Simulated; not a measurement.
Bk XC, configuration [He] 2s2 2p4.

Calculated with a radial shooting solver on a logarithmic mesh with Libxc functionals: scalar-relativistic Kohn-Sham, PBEsol, spin-unpolarised, spherical densities, point nucleus.

Energy parts (hartree):
total: -18306.8421
kinetic: 24124.4231
electron-nucleus: -43062.7492
Hartree: 788.8826
exchange-correlation: -157.3987

Orbitals (lengths in bohr, moments of r in powers of bohr):
orbital  occ.  eigenvalue (hartree)      <r^2>
1s          2             -5257.703  0.0002230
2s          2             -1289.097   0.003189
2p          4             -1117.867   0.002892

The highest occupied level is 2p at -30419 eV. Summed over all electrons, <r^2> = 0.01839 bohr^2, which gives a Langevin (diamagnetic) susceptibility term of -0.0146 x 10^-6 cm^3/mol.

Run time: the calculation behind this took 0.06 s of wall time on one thread (processor not recorded).
